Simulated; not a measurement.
Nudged elastic band run: BF$_{2}$H$_{5}$OSi

input.yaml

```yaml
crystal:
  periodic: [false, false, false]
  atoms:
    - { symbol: B, position_ang: [-0.075077, 0.728493, -1.696627] }
    - { symbol: O, position_ang: [1.06871, 1.428909, -1.640927] }
    - { symbol: F, position_ang: [-0.08166, -0.468339, -2.248645] }
    - { symbol: F, position_ang: [-1.218074, 1.204936, -1.218295] }
    - { symbol: H, position_ang: [0.683495, -0.034371, 0.860036] }
    - { symbol: Si, position_ang: [-0.13761, -1.041104, 1.602109] }
    - { symbol: H, position_ang: [0.967614, 2.280353, -1.204373] }
    - { symbol: H, position_ang: [0.700179, -2.247463, 1.865544] }
    - { symbol: H, position_ang: [-0.577156, -0.436792, 2.894872] }
    - { symbol: H, position_ang: [-1.330522, -1.414721, 0.786303] }
basis:
  gaussian: { orbitals: def2-SVP }
hamiltonian:
  xc: pbe0
neb:
  order_check: false
  images: 5
  f_tol: 0.05
  max_iterations: 60
  final_atoms:
    - { symbol: B, position_ang: [-0.36601026, 0.13147466, -0.65841802] }
    - { symbol: O, position_ang: [1.04717847, 1.21355783, -0.39427103] }
    - { symbol: F, position_ang: [0.02232734, -0.41295887, -1.84453575] }
    - { symbol: F, position_ang: [-1.32922428, 1.08636359, -0.78455564] }
    - { symbol: H, position_ang: [0.68114678, 2.11041422, -0.43560545] }
    - { symbol: Si, position_ang: [-0.40468182, -1.06813047, 0.99336707] }
    - { symbol: H, position_ang: [1.58663018, 1.10247221, -1.19289759] }
    - { symbol: H, position_ang: [0.84770255, -1.88577545, 1.10424834] }
    - { symbol: H, position_ang: [-0.5215952, -0.25935132, 2.25139895] }
    - { symbol: H, position_ang: [-1.56357475, -2.01816541, 0.96126611] }
  initial_path:
    images:
      - { positions_ang: [[-0.075077, 0.728493, -1.696627], [1.06871, 1.428909, -1.640927], [-0.08166, -0.468339, -2.248645], [-1.218074, 1.204936, -1.218295], [0.683495, -0.034371, 0.860036], [-0.13761, -1.041104, 1.602109], [0.967614, 2.280353, -1.204373], [0.700179, -2.247463, 1.865544], [-0.577156, -0.436792, 2.894872], [-1.330522, -1.414721, 0.786303]] }
      - { positions_ang: [[-0.12719078, 0.55383322, -1.45056673], [1.12574875, 1.3329325, -1.36557006], [-0.0845161, -0.52677136, -2.15818299], [-1.22341137, 1.16697703, -1.1672116], [0.69203796, 0.1183867, 0.60813736], [-0.18211462, -0.98161917, 1.41927719], [0.97583699, 2.21021553, -1.06499933], [0.73655362, -2.10511876, 1.67166989], [-0.51700688, -0.29317094, 2.67573165], [-1.39603857, -1.47576374, 0.83171164]] }
      - { positions_ang: [[-0.17930456, 0.37917343, -1.20450647], [1.18278751, 1.236956, -1.09021313], [-0.0873722, -0.58520372, -2.06772097], [-1.22874874, 1.12901806, -1.1161282], [0.70058092, 0.27114441, 0.35623871], [-0.22661925, -0.92213435, 1.23644538], [0.98405998, 2.14007805, -0.92562567], [0.77292825, -1.96277452, 1.47779578], [-0.45685777, -0.14954989, 2.45659129], [-1.46155515, -1.53680648, 0.87712028]] }
      - { positions_ang: [[-0.23141834, 0.20451365, -0.9584462], [1.23982626, 1.1409795, -0.81485619], [-0.09022829, -0.64363609, -1.97725896], [-1.23408611, 1.09105909, -1.0650448], [0.70912388, 0.42390211, 0.10434007], [-0.27112387, -0.86264952, 1.05361356], [0.99228297, 2.06994058, -0.786252], [0.80930287, -1.82043028, 1.28392167], [-0.39670865, -0.00592883, 2.23745094], [-1.52707172, -1.59784922, 0.92252892]] }
      - { positions_ang: [[-0.27628231, 0.18016732, -0.85843681], [1.17561033, 1.16517227, -0.67466114], [-0.05270975, -0.56674368, -1.93301789], [-1.26579883, 1.08949393, -0.97154841], [0.69979818, 0.98607282, -0.07564177], [-0.31564319, -0.93114317, 1.0335314], [1.1903987, 1.74745112, -0.92180053], [0.82210276, -1.842212, 1.22403056], [-0.4383375, -0.09040299, 2.24210028], [-1.5392394, -1.73795462, 0.93544131]] }
      - { positions_ang: [[-0.32114628, 0.15582099, -0.75842741], [1.1113944, 1.18936505, -0.53446608], [-0.01519121, -0.48985128, -1.88877682], [-1.29751155, 1.08792876, -0.87805202], [0.69047248, 1.54824352, -0.25562361], [-0.3601625, -0.99963682, 1.01344924], [1.38851444, 1.42496167, -1.05734906], [0.83490265, -1.86399372, 1.16413945], [-0.47996635, -0.17487715, 2.24674961], [-1.55140707, -1.87806001, 0.94835371]] }
      - { positions_ang: [[-0.36601026, 0.13147466, -0.65841802], [1.04717847, 1.21355783, -0.39427103], [0.02232734, -0.41295887, -1.84453575], [-1.32922428, 1.08636359, -0.78455564], [0.68114678, 2.11041422, -0.43560545], [-0.40468182, -1.06813047, 0.99336707], [1.58663018, 1.10247221, -1.19289759], [0.84770255, -1.88577545, 1.10424834], [-0.5215952, -0.25935132, 2.25139895], [-1.56357475, -2.01816541, 0.96126611]] }
```

Launched with:

```bash
$ dft run input.yaml --threads 2 --pin off --max-ram 3072MiB --backend cpu --events-out ev --progress --plain --runs-dir out
```

Output, in part (warnings, iteration lines, the closing report on the highest movable image, with atoms numbered from 0):

```
NEB end point (image 0): max|allowed force component| = 2.813e-2 eV/Å (the criterion of neb.relax_end_points is 1.000e-2)
NEB end point (image 6): max|allowed force component| = 2.235e-2 eV/Å (the criterion of neb.relax_end_points is 1.000e-2)
NEB iter   1: max|band force component| = 6.429e1 eV/Å  barrier→ = 16.4040 eV  barrier← = 15.1499 eV  Δτ_max = 0.2000 Å  (177 SCF iters)
NEB iter   2: max|band force component| = 4.159e1 eV/Å  barrier→ = 7.8875 eV  barrier← = 6.6334 eV  Δτ_max = 0.2000 Å  (163 SCF iters)
NEB iter   3: max|band force component| = 1.813e1 eV/Å  barrier→ = 3.7175 eV  barrier← = 2.4634 eV  Δτ_max = 0.1997 Å  (152 SCF iters)
NEB iter   4: max|band force component| = 7.764e0 eV/Å  barrier→ = 2.0910 eV  barrier← = 0.8368 eV  Δτ_max = 0.1983 Å  (147 SCF iters)
NEB iter   5: max|band force component| = 5.685e0 eV/Å  barrier→ = 2.0163 eV  barrier← = 0.7622 eV  Δτ_max = 0.1914 Å  (139 SCF iters)
NEB iter   6: max|band force component| = 2.579e0 eV/Å  barrier→ = 1.6889 eV  barrier← = 0.4347 eV  Δτ_max = 0.1132 Å  (142 SCF iters)
NEB iter   7: max|band force component| = 6.153e-1 eV/Å  barrier→ = 1.5862 eV  barrier← = 0.3321 eV  Δτ_max = 0.0996 Å  (144 SCF iters)
NEB iter   8: max|band force component| = 7.771e-1 eV/Å  barrier→ = 1.5898 eV  barrier← = 0.3357 eV  CI = image 3  Δτ_max = 0.1980 Å  (139 SCF iters)
NEB iter   9: max|band force component| = 1.104e0 eV/Å  barrier→ = 1.8415 eV  barrier← = 0.5873 eV  CI = image 3  Δτ_max = 0.0998 Å  (139 SCF iters)
NEB iter  10: max|band force component| = 1.168e0 eV/Å  barrier→ = 1.9319 eV  barrier← = 0.6778 eV  CI = image 3  Δτ_max = 0.1987 Å  (144 SCF iters)
NEB iter  11: max|band force component| = 1.106e0 eV/Å  barrier→ = 2.1866 eV  barrier← = 0.9325 eV  CI = image 3  Δτ_max = 0.2000 Å  (140 SCF iters)
NEB iter  12: max|band force component| = 4.938e-1 eV/Å  barrier→ = 2.4146 eV  barrier← = 1.1604 eV  CI = image 3  Δτ_max = 0.2000 Å  (141 SCF iters)
NEB iter  13: max|band force component| = 4.908e-1 eV/Å  barrier→ = 2.4253 eV  barrier← = 1.1711 eV  CI = image 3  Δτ_max = 0.1009 Å  (144 SCF iters)
NEB iter  14: max|band force component| = 4.533e-1 eV/Å  barrier→ = 2.3866 eV  barrier← = 1.1325 eV  CI = image 3  Δτ_max = 0.0991 Å  (145 SCF iters)
NEB iter  15: max|band force component| = 3.232e-1 eV/Å  barrier→ = 2.3626 eV  barrier← = 1.1085 eV  CI = image 3  Δτ_max = 0.0528 Å  (146 SCF iters)
NEB iter  16: max|band force component| = 1.919e-1 eV/Å  barrier→ = 2.3542 eV  barrier← = 1.1000 eV  CI = image 3  Δτ_max = 0.0518 Å  (147 SCF iters)
NEB iter  17: max|band force component| = 7.675e-2 eV/Å  barrier→ = 2.3502 eV  barrier← = 1.0960 eV  CI = image 3  Δτ_max = 0.0604 Å  (142 SCF iters)
NEB iter  18: max|band force component| = 1.836e-1 eV/Å  barrier→ = 2.3479 eV  barrier← = 1.0938 eV  CI = image 3  Δτ_max = 0.0301 Å  (148 SCF iters)
NEB iter  19: max|band force component| = 1.007e-1 eV/Å  barrier→ = 2.3472 eV  barrier← = 1.0930 eV  CI = image 3  Δτ_max = 0.0301 Å  (149 SCF iters)
NEB iter  20: max|band force component| = 3.969e-2 eV/Å  barrier→ = 2.3469 eV  barrier← = 1.0927 eV  CI = image 3  Δτ_max = 0.0000 Å  (279 SCF iters)
Total energy: -16097.60137555 eV, -591.5759392054 hartree
Atom 0 at    -0.158405     0.249045    -0.958740 Å, force     0.006353     0.023230    -0.016804 eV/Å
Atom 1 at     1.132202     1.091954    -0.881968 Å, force    -0.016407     0.002073    -0.003754 eV/Å
Atom 2 at    -0.056493    -0.727956    -1.869213 Å, force    -0.001062    -0.006738     0.013302 eV/Å
Atom 3 at    -1.248322     1.046842    -0.996169 Å, force     0.007761    -0.014907     0.005585 eV/Å
Atom 4 at     0.841906     0.465582     0.108282 Å, force     0.006304     0.011021    -0.004226 eV/Å
Atom 5 at    -0.237224    -0.812818     1.043582 Å, force     0.002296    -0.002353    -0.010119 eV/Å
Atom 6 at     0.876586     2.017392    -0.743637 Å, force     0.007978    -0.000965     0.005200 eV/Å
Atom 7 at     0.828388    -1.821023     1.331477 Å, force    -0.008227    -0.004732     0.002138 eV/Å
Atom 8 at    -0.474498     0.013861     2.269215 Å, force    -0.002080    -0.003473    -0.000713 eV/Å
Atom 9 at    -1.504241    -1.522979     0.697168 Å, force    -0.002917    -0.003155     0.009391 eV/Å
Dipole moment:     0.243102     0.430009     0.284876 e Å
```

The run converged. Neighbouring images differ by up to 1.8 eV, so the band resolves the path poorly. A vibrational analysis at the climbing image gives one clearly imaginary mode, 1332i cm⁻¹: a first-order saddle point. The orbitals stay closed-shell, which can raise the energy where a bond breaks towards radicals; this wasn't checked here.

Final band (atoms are numbered from 1 in the order of the input):

```tsv
image	path coordinate (Å)	energy (eV)	H5–Si6 (Å)	B1–Si6 (Å)	O2–H5 (Å)
0	0.00	0.00	1.50	3.74	2.92
1	0.77	0.06	1.49	3.28	2.46
2	1.54	0.51	1.51	2.78	1.96
3	2.30	2.35	1.92	2.27	1.21
4	3.41	1.34	2.86	2.05	0.97
5	4.51	1.29	3.16	2.05	0.97
6	5.61	1.25	3.65	2.04	0.97
```

The run took 3.4 min on 2 threads of Intel(R) Xeon(R) Platinum 8375C CPU @ 2.90GHz (Ice Lake), on a shared host, peak memory 0.22 GiB.
